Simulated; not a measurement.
Program: an electronic-structure code.

Input:

```yaml
crystal:
  periodic: [false, false, false]
  atoms:
    - { symbol: C, position_ang: [-1.27349, 0.51869, -1.01343] }
    - { symbol: "N", position_ang: [-0.285163, -0.501102, -0.69511] }
    - { symbol: Si, position_ang: [0.814365, -0.455948, 0.646746] }
    - { symbol: S, position_ang: [-0.313194, -0.326494, 2.488017] }
    - { symbol: Se, position_ang: [2.215679, 1.374844, 0.903861] }
    - { symbol: H, position_ang: [-1.633561, 0.987016, -0.074875] }
    - { symbol: H, position_ang: [-2.158415, 0.076877, -1.519979] }
    - { symbol: H, position_ang: [-0.880974, 1.336709, -1.66121] }
    - { symbol: H, position_ang: [0.029985, -1.046498, -1.503167] }
    - { symbol: H, position_ang: [1.657586, -1.687532, 0.478531] }
    - { symbol: H, position_ang: [-1.310637, -1.128639, 2.016894] }
    - { symbol: H, position_ang: [3.214719, 0.796777, -0.03238] }
basis:
  gaussian: { orbitals: def2-SVP }
hamiltonian:
  xc: pbe
neb:
  order_check: false
  images: 7
  f_tol: 0.03
  max_iterations: 8
  spring: -5.0
  final_atoms:
    - { symbol: C, position_ang: [-1.08958664, 0.30226266, -1.54282233] }
    - { symbol: "N", position_ang: [-0.87651324, 0.15055107, -0.11190118] }
    - { symbol: Si, position_ang: [0.63346122, -0.26014322, 0.63130235] }
    - { symbol: S, position_ang: [0.2538323, -0.7028153, 2.71048801] }
    - { symbol: Se, position_ang: [2.18663978, 1.46489479, 0.62216127] }
    - { symbol: H, position_ang: [-0.37453147, -0.33796911, -2.09864006] }
    - { symbol: H, position_ang: [-0.94727175, 1.34391856, -1.91319072] }
    - { symbol: H, position_ang: [-2.11064196, -0.02499046, -1.8351741] }
    - { symbol: H, position_ang: [-1.55110059, 0.64732919, 0.47685379] }
    - { symbol: H, position_ang: [1.22486342, -1.41680611, -0.12633636] }
    - { symbol: H, position_ang: [-0.59444474, -1.74029804, 2.4436574] }
    - { symbol: H, position_ang: [3.32219368, 0.51876597, 0.77749993] }
  initial_path:
    images:
      - { positions_ang: [[-1.27349, 0.51869, -1.01343], [-0.285163, -0.501102, -0.69511], [0.814365, -0.455948, 0.646746], [-0.313194, -0.326494, 2.488017], [2.215679, 1.374844, 0.903861], [-1.633561, 0.987016, -0.074875], [-2.158415, 0.076877, -1.519979], [-0.880974, 1.336709, -1.66121], [0.029985, -1.046498, -1.503167], [1.657586, -1.687532, 0.478531], [-1.310637, -1.128639, 2.016894], [3.214719, 0.796777, -0.03238]] }
      - { positions_ang: [[-1.15402388, 0.5563157, -1.03680829], [-0.40975111, -0.50924587, -0.62094416], [0.73616177, -0.46393366, 0.69109365], [-0.28458927, -0.43427749, 2.56187194], [2.0742786, 1.40611786, 0.85810012], [-1.48294442, 1.13615124, -0.17243074], [-2.01740557, 0.22420156, -1.61445994], [-0.61342478, 1.22624187, -1.66514693], [-0.1061567, -1.10225084, -1.38877686], [1.61713798, -1.65905642, 0.50026087], [-1.19291883, -1.3518548, 2.12779686], [2.9105362, 0.91629085, -0.20665852]] }
      - { positions_ang: [[-1.03455777, 0.59394139, -1.06018658], [-0.53433921, -0.51738974, -0.54677833], [0.65795854, -0.47191933, 0.73544129], [-0.25598455, -0.54206097, 2.63572688], [1.9328782, 1.43739173, 0.81233924], [-1.33232783, 1.28528648, -0.26998648], [-1.87639613, 0.37152612, -1.70894087], [-0.34587557, 1.11577474, -1.66908386], [-0.2422984, -1.15800369, -1.27438671], [1.57668997, -1.63058083, 0.52199073], [-1.07520066, -1.57507059, 2.23869973], [2.60635341, 1.0358047, -0.38093705]] }
      - { positions_ang: [[-0.91509165, 0.63156709, -1.08356487], [-0.65892732, -0.52553361, -0.47261249], [0.57975531, -0.47990499, 0.77978894], [-0.22737982, -0.64984446, 2.70958183], [1.79147781, 1.46866559, 0.76657836], [-1.18171125, 1.43442172, -0.36754222], [-1.7353867, 0.51885068, -1.80342181], [-0.07832635, 1.00530761, -1.67302079], [-0.37844011, -1.21375653, -1.15999657], [1.53624195, -1.60210525, 0.5437206], [-0.95748248, -1.79828639, 2.34960259], [2.30217061, 1.15531855, -0.55521557]] }
      - { positions_ang: [[-0.79562554, 0.66919279, -1.10694316], [-0.78351542, -0.53367747, -0.39844665], [0.50155208, -0.48789066, 0.82413659], [-0.19877509, -0.75762795, 2.78343677], [1.65007741, 1.49993945, 0.72081749], [-1.03109466, 1.58355696, -0.46509796], [-1.59437727, 0.66617523, -1.89790275], [0.18922287, 0.89484048, -1.67695773], [-0.51458181, -1.26950938, -1.04560642], [1.49579393, -1.57362967, 0.56545046], [-0.83976431, -2.02150219, 2.46050546], [1.99798781, 1.2748324, -0.7294941]] }
      - { positions_ang: [[-0.86911581, 0.57746025, -1.21591295], [-0.80676488, -0.36262034, -0.32681028], [0.53452937, -0.4309538, 0.77592803], [-0.08562324, -0.74392479, 2.76519958], [1.784218, 1.49117829, 0.69615343], [-0.86695386, 1.10317545, -0.87348348], [-1.43260089, 0.83561107, -1.90172474], [-0.38574334, 0.66488274, -1.71651182], [-0.7737115, -0.79029974, -0.66499137], [1.4280613, -1.53442378, 0.39250376], [-0.77843442, -1.95120115, 2.45629344], [2.32903928, 1.08581579, -0.35274559]] }
      - { positions_ang: [[-0.94260609, 0.48572772, -1.32488274], [-0.83001433, -0.1915632, -0.25517392], [0.56750665, -0.37401694, 0.72771947], [0.0275286, -0.73022163, 2.74696239], [1.91835859, 1.48241712, 0.67148938], [-0.70281306, 0.62279393, -1.28186901], [-1.27082451, 1.0050469, -1.90554674], [-0.96070955, 0.43492501, -1.75606591], [-1.0328412, -0.31109009, -0.28437632], [1.36032868, -1.49521789, 0.21955705], [-0.71710452, -1.88090012, 2.45208143], [2.66009074, 0.89679919, 0.02400292]] }
      - { positions_ang: [[-1.01609637, 0.39399519, -1.43385254], [-0.85326378, -0.02050606, -0.18353755], [0.60048393, -0.31708008, 0.67951091], [0.14068045, -0.71651846, 2.7287252], [2.05249918, 1.47365596, 0.64682533], [-0.53867226, 0.14241241, -1.69025454], [-1.10904813, 1.17448273, -1.90936873], [-1.53567576, 0.20496727, -1.79562], [-1.2919709, 0.16811955, 0.09623874], [1.29259605, -1.456012, 0.04661034], [-0.65577463, -1.81059908, 2.44786942], [2.99114221, 0.70778258, 0.40075142]] }
      - { positions_ang: [[-1.08958664, 0.30226266, -1.54282233], [-0.87651324, 0.15055107, -0.11190118], [0.63346122, -0.26014322, 0.63130235], [0.2538323, -0.7028153, 2.71048801], [2.18663978, 1.46489479, 0.62216127], [-0.37453147, -0.33796911, -2.09864006], [-0.94727175, 1.34391856, -1.91319072], [-2.11064196, -0.02499046, -1.8351741], [-1.55110059, 0.64732919, 0.47685379], [1.22486342, -1.41680611, -0.12633636], [-0.59444474, -1.74029804, 2.4436574], [3.32219368, 0.51876597, 0.77749993]] }
```

Run as:

```bash
$ dft run input.yaml --threads 2 --pin off --max-ram 3072MiB --backend cpu --events-out ev --progress --plain --runs-dir out
```

What happens when this is run?

The input was rejected before any iteration.

```
Error: invalid value for `neb.spring`: must be finite and > 0; got -5 eV/Å²
```

The PBE/def2-SVP path search behind this (12 atoms in its input) lasted 0.02 s of wall time on 2 threads of Intel Xeon 6975P-C (Granite Rapids). The host was shared, and the program was a development build.
